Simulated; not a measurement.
Cartesian coordinates in Å:
```
As 0.939 -1.130 1.712
C 0.411 0.297 0.511
C -0.353 0.043 -0.531
C -1.101 0.336 -1.715
O -0.967 -0.996 -1.119
H 2.407 -0.722 1.785
H 0.628 -0.363 2.994
H 0.728 1.320 0.670
H -2.098 0.761 -1.639
H -0.593 0.453 -2.667
```

Charge 0, multiplicity 1.

List the r2SCAN/def2-TZVPP orbital energies in eV. (An estimate is asked.)

Computed: Occupied: -11571.41, -1459.32, -1302.99, -1302.99, -1302.96, -517.21, -275.23, -275.19, -273.29, -188.28, -134.87, -134.85, -134.72, -41.72, -41.72, -41.61, -41.61, -41.55, -29.67, -19.91, -18.14, -16.08, -14.37, -13.06, -12.62, -10.63, -10.09, -9.36, -8.63, -8.11, -6.46, -6.16. Lowest empty: -0.51, 0.10, 0.68, 0.75, 1.05, 1.90, 2.64, 3.53.
